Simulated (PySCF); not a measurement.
**NMR parameters of Cu(py)Ph**

Cu(py)Ph, C11H10CuN, point group C1.

Cartesian coordinates in Å; atom numbers follow the order of the lines, from 1:
```xyz
23

Cu   -0.0279    0.0014    0.0148
N    -0.0131   -0.0189    1.9591
C    -0.0961   -1.1754    2.6313
C    -0.0758   -1.2347    4.0196
C     0.0363   -0.0481    4.7400
C     0.1225    1.1535    4.0412
C     0.0935    1.1234    2.6522
H    -0.1814   -2.0821    2.0272
H    -0.1459   -2.2008    4.5222
H     0.0560   -0.0595    5.8323
H     0.2113    2.1088    4.5613
H     0.1575    2.0426    2.0646
C    -0.0288    0.0195   -1.8798
C    -1.2139   -0.1092   -2.6308
C    -1.2186   -0.0981   -4.0271
C    -0.0231    0.0450   -4.7300
C     1.1697    0.1756   -4.0200
C     1.1595    0.1616   -2.6238
H    -2.1752   -0.2227   -2.1176
H    -2.1625   -0.2013   -4.5714
H    -0.0210    0.0547   -5.8235
H     2.1157    0.2886   -4.5587
H     2.1188    0.2659   -2.1050
```

GIAO calculations in PySCF 2.14.0 with density-fitted response routines on the PBE0-D3(BJ)/def2-SVP structure: isolated species, non-relativistic, equivalent atoms averaged; basis pcSseg-1 (pcSseg-2 on Cu).

Task: Give the isotropic shieldings (ppm) with B3LYP, PBE, PBE0.

Result: 
```json
{"atoms": "Cu1", "environment": "Cu bonded to C, N", "B3LYP": "755", "PBE": "312", "PBE0": "826"}
{"atoms": "N2", "environment": "nitrogen bonded to 2 C, Cu", "B3LYP": "-35.9", "PBE": "-23.6", "PBE0": "-27.5"}
{"atoms": "C13", "environment": "carbon bonded to 2 C, Cu", "B3LYP": "16.0", "PBE": "22.2", "PBE0": "23.2"}
{"atoms": "C3/C7", "environment": "carbon bonded to C, N, H", "B3LYP": "23.3", "PBE": "29.0", "PBE0": "28.8"}
{"atoms": "C14/C18", "environment": "carbon bonded to 2 C, H", "B3LYP": "32.3", "PBE": "36.6", "PBE0": "38.1"}
{"atoms": "C5", "environment": "carbon bonded to 2 C, H", "B3LYP": "34.2", "PBE": "39.8", "PBE0": "39.5"}
{"atoms": "C15/C17", "environment": "carbon bonded to 2 C, H", "B3LYP": "47.2", "PBE": "50.7", "PBE0": "52.9"}
{"atoms": "C4/C6", "environment": "carbon bonded to 2 C, H", "B3LYP": "47.9", "PBE": "50.4", "PBE0": "53.5"}
{"atoms": "C16", "environment": "carbon bonded to 2 C, H", "B3LYP": "49.0", "PBE": "52.1", "PBE0": "54.6"}
{"atoms": "H8/H12", "environment": "hydrogen on a carbon bonded to C, N", "B3LYP": "22.71", "PBE": "22.57", "PBE0": "22.49"}
{"atoms": "H10", "environment": "hydrogen on a carbon bonded to 2 C", "B3LYP": "23.55", "PBE": "23.51", "PBE0": "23.28"}
{"atoms": "H19/H23", "environment": "hydrogen on a carbon bonded to 2 C", "B3LYP": "23.87", "PBE": "23.68", "PBE0": "23.60"}
{"atoms": "H9/H11", "environment": "hydrogen on a carbon bonded to 2 C", "B3LYP": "23.99", "PBE": "23.88", "PBE0": "23.73"}
{"atoms": "H20/H22", "environment": "hydrogen on a carbon bonded to 2 C", "B3LYP": "24.42", "PBE": "24.19", "PBE0": "24.16"}
{"atoms": "H21", "environment": "hydrogen on a carbon bonded to 2 C", "B3LYP": "24.42", "PBE": "24.20", "PBE0": "24.17"}
{"atoms": "HOMO–LUMO gap (eV)", "environment": "–", "B3LYP": "3.22", "PBE": "1.67", "PBE0": "3.54"}
```

Task: And the chemical shifts, against references computed in the same way?

Result: 
```csv
atoms,"nucleus, reference",B3LYP,PBE,PBE0
N2,"15N, NH3",299.4,288.6,293.1
C13,"13C, TMS",163.3,157.8,161.2
C3/C7,"13C, TMS",156.0,151.0,155.6
C14/C18,"13C, TMS",147.0,143.4,146.3
C5,"13C, TMS",145.0,140.2,144.9
C15/C17,"13C, TMS",132.1,129.3,131.5
C4/C6,"13C, TMS",131.4,129.7,130.9
C16,"13C, TMS",130.3,128.0,129.8
H8/H12,"1H, TMS",8.67,8.63,8.78
H10,"1H, TMS",7.83,7.69,7.99
H19/H23,"1H, TMS",7.51,7.52,7.66
H9/H11,"1H, TMS",7.39,7.32,7.54
H20/H22,"1H, TMS",6.97,7.00,7.11
H21,"1H, TMS",6.96,7.00,7.10
```

Task: Which part of the shielding of Cu1 depends on the functional?

Result: Diamagnetic: B3LYP 2410, PBE 2409, PBE0 2410 ppm; paramagnetic: B3LYP -1655, PBE -2097, PBE0 -1584 ppm. The diamagnetic part, set mainly by inner electrons, hardly moves; the paramagnetic part goes with low-lying magnetically allowed excitations and carries the spread.

Experimental scales use liquid or dissolved standards, which lie at an offset from isolated NH3 (liquid NH3: subtract about 20 ppm). Unscaled 15N shifts of sp2 nitrogen come out 20 to 40 ppm too high even then.

Wall time of the runs with 23 atoms in the input: B3LYP/pcSseg-1 Cu:pcSseg-2 NMR shielding, 1.7 min; PBE0/pcSseg-1 Cu:pcSseg-2 NMR shielding, 2.3 min; PBE/pcSseg-1 Cu:pcSseg-2 NMR shielding, 3.7 min. They ran on 2 threads of Intel Xeon Platinum 8259CL. Each time covers all that its run computed. The hosts were shared with other jobs.
